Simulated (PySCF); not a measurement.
**Ra(NC)2 at several levels of theory**

Computed with PySCF 2.14.0 (density fitting, no spin-orbit coupling) at the geometry relaxed with PBE0:

```xyz
5
Ra(NC)2 (singlet)
Ra    0.0000    0.0000   -0.4049
N     2.2126    0.0000    0.9032
C     3.3022    0.0000    1.3597
N    -2.2126    0.0000    0.9032
C    -3.3022    0.0000    1.3597
```

```
level                                           basis    state  HOMO (eV)  gap (eV)  charge on Ra1 (e)  dipole about the centre of mass (D)  largest force component (eV/Å)
 PBE0    Ra CRENBL with ECP78, N def2-SVP, C def2-SVP  singlet      -7.08      4.69               1.27                                10.10                            0.02
 BLYP                                        the same  singlet      -5.48      2.52               1.10                                 9.75                            1.23
 PBE0  Ra CRENBL with ECP78, N def2-TZVP, C def2-TZVP  singlet      -7.24      4.86               1.52                                10.16                            0.82
```

Charges are Mulliken's, which hang on the basis. The relaxation used the grid (50, 194), these runs (75, 302) or, all-electron (x2c bases, spin-free X2C Hamiltonian), (99, 590).

Task: What does revPBE with Ra CRENBL with ECP78, N def2-SVP, C def2-SVP give here?

Result: state singlet, HOMO (eV) -5.54, gap (eV) 2.58, charge on Ra1 (e) 1.16, dipole about the centre of mass (D) 9.83, largest force component (eV/Å) 1.52. Time: 2.9 s on 2 threads of Arm Neoverse V1 (shared host), from an already converged density.

In the first row's basis the gap widens with exact exchange: 2.5 to 2.6 eV for BLYP, revPBE (none); 4.7 eV for PBE0 (a fixed share).
